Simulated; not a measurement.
Reaction (redistribution): `[SiH3]N([SiH3])B(Cl)Cl` + `[F][Zn][Cl]` → `ClB(Cl)Cl` + `[F][Zn][N]([SiH3])[SiH3]`

Isolated molecules relaxed with PBE0-D4/def2-TZVP; ΔE leaves out vibrations. CBS: MP2 limit from def2 TZ/QZ plus the TZ coupled-cluster correction, frozen cores. This one scheme is used for every species. DFT in def2-TZVPP. B3LYP here is the variant with VWN-RPA as its local correlation; programs differ in this. Scalar relativity is left out up to krypton. One conformer a species, not always the lowest.

`[SiH3]N([SiH3])B(Cl)Cl`:

Z-matrix (Å, degrees):
```
Si
N 1 1.766
H 1 1.482 2 110.4
H 1 1.482 2 110.4 3 -122.0
H 1 1.482 2 106.8 3 119.0
Si 2 1.766 1 122.2 3 -118.9
B 2 1.402 1 118.9 3 61.1
H 6 1.482 2 106.8 1 -0.0
H 6 1.482 2 110.4 1 118.9
H 6 1.482 2 110.4 1 -119.0
Cl 7 1.765 2 121.3 1 -180.0
Cl 7 1.765 2 121.3 1 0.0
```

`[F][Zn][Cl]`:

Z-matrix (Å, degrees):
```
Zn
F 1 1.739
Cl 1 2.073 2 180.0
```

`ClB(Cl)Cl`:

```xyz
4

Cl   -1.450   -0.533    0.794
B     0.000    0.000    0.000
Cl    0.565    1.627    0.226
Cl    0.885   -1.094   -1.019
```

`[F][Zn][N]([SiH3])[SiH3]`:

Cartesian coordinates in Å:
```
F -2.838 2.372 0.817
Zn -1.534 1.283 0.441
N -0.176 0.147 0.051
Si -0.389 -0.965 -1.253
Si 1.263 0.235 1.002
H 0.626 -0.760 -2.324
H -0.285 -2.378 -0.795
H -1.745 -0.752 -1.835
H 1.084 1.303 2.026
H 2.453 0.567 0.171
H 1.541 -1.051 1.699
```

Q: Is it downhill or uphill in electronic energy at CCSD(T)/CBS, and by how much? (An estimate is asked.)

A: Computed: Uphill: ΔE = +130.6 kJ/mol.

Q: What do these levels give: B3LYP-D4, PBE-QIDH, PBE, revPBE, BHLYP, CCSD/def2-SVP, CCSD(T)/def2-SVP, HF/def2-TZVPP, SCS-MP2/def2-TZVPP, MP2/def2-QZVPP, HF/CBS(def2), MP2/CBS(def2)? (An estimate is asked.)

A: The calculation gave: B3LYP-D4 126.5, PBE-QIDH 125.9, PBE 112.3, revPBE 106.8, BHLYP 131.8, CCSD/def2-SVP 114.5, CCSD(T)/def2-SVP 111.8, HF/def2-TZVPP 142.3, SCS-MP2/def2-TZVPP 118.3, MP2/def2-QZVPP 123.9, HF/CBS(def2) 144.9, MP2/CBS(def2) 127.2 kJ/mol.

Q: What do rigid-rotor, harmonic-oscillator terms from PBE0-D4/def2-TZVP frequencies (298.15 K, 1 bar) make of the CCSD(T)/CBS value? (Best estimate.)

A: Computed: ΔZPE = -5.1 kJ/mol, ΔH = +126.3 kJ/mol, ΔS = 28 J/(mol·K), ΔG = +118.0 kJ/mol. Modes under 50 cm⁻¹ make the entropy rough.

Largest T1 diagnostic among the species: 0.016.

The D4 term adds +7.2 kJ/mol with B3LYP and +4.2 kJ/mol with PBE0; it sums over pairs of atoms, weighted by their polarisabilities, and B3LYP, whose exchange is more repulsive, gets the larger term. From BLYP to BHLYP (50 % exact exchange), in def2-TZVPP and without D4, ΔE moves by +21.9 kJ/mol.

Wall-clock times of runs on species here (3 to 12 atoms): PBE0-D4/def2-TZVPP single point (4 runs), 1 to 6.5 s each; B3LYP-D4/def2-TZVPP single point (4 runs), 1.3 to 9.5 s each; PBE0-D4/def2-TZVP relaxation (4 runs), 4.8 to 54 s each; MP2/def2-QZVPP single point, 45 s; PBE0-D4/def2-TZVP vibrational analysis (4 runs), 14 s to 5 min each; CCSD(T)/def2-TZVPP single point (2 runs), 6.5 s to 12 min each. They ran on 4 threads of various AMD EPYC, Arm Neoverse and Intel Xeon processors. The hosts were shared, and the program was a development build.
